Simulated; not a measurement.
Spin states of [C2H7OSi]+, started from a rough xTB geometry. Each multiplicity (1, 3) was relaxed separately from this start (or a copy with other small noise):

```xyz
11

C      1.7372    -0.4964     0.0894
Si     0.0564     0.2969    -0.0974
C     -1.6421    -0.4371     0.1188
O      0.1625     1.8080    -0.4015
H      2.1400    -0.2138     1.0663
H      1.6841    -1.5681    -0.0171
H      2.4255    -0.1049    -0.6851
H     -2.3018    -0.2766    -0.7307
H     -2.1967    -0.0398     0.9759
H     -1.6285    -1.5501     0.2444
H     -0.4364     2.5820    -0.5630
```

Charge 1. Energies are electronic, without zero-point terms. Only these multiplicities were tried. The multiplicity alone is fixed; the spatial state is the one that the search reached.

**Question.** What spin state does PBE0/def2-TZVP (unrestricted) prefer here?

**Answer.** Singlet < triplet. The singlet lies lowest; the triplet follows 78.0 kcal/mol above it.

```json
[
 {"state": "singlet", "ΔE (kcal/mol)": "0.0", "<S²>": "0.00", "point group": "C1", "bonding": "same bonds", "Hessian": "not proven a minimum (small imaginary modes left: 22i cm⁻¹)"},
 {"state": "triplet", "ΔE (kcal/mol)": "78.0", "<S²>": "2.01", "point group": "Cs", "bonding": "same bonds", "Hessian": "minimum"}
]
```

- singlet: Bond lengths (Å): C1–Si2 1.813, C1–H5 1.096, C1–H6 1.096, C1–H7 1.091, Si2–C3 1.820, Si2–O4 1.584, C3–H8 1.096, C3–H9 1.095 (the first ones only); angles (°): Si2–C1–H5 109.5, Si2–C1–H6 109.6, Si2–C1–H7 111.2, H5–C1–H6 106.8, H5–C1–H7 109.7, H6–C1–H7 109.8, C1–Si2–C3 125.8, C1–Si2–O4 114.1 (the first ones only).
- triplet: Bond lengths (Å): C1–Si2 1.996, C1–H5 1.088, C1–H6 1.087, C1–H7 1.097, Si2–C3 1.997, Si2–O4 1.606, C3–H8 1.097, C3–H9 1.088 (the first ones only); angles (°): Si2–C1–H5 107.7, Si2–C1–H6 108.1, Si2–C1–H7 96.3, H5–C1–H6 114.9, H5–C1–H7 113.7, H6–C1–H7 114.0, C1–Si2–C3 92.7, C1–Si2–O4 106.7 (the first ones only).
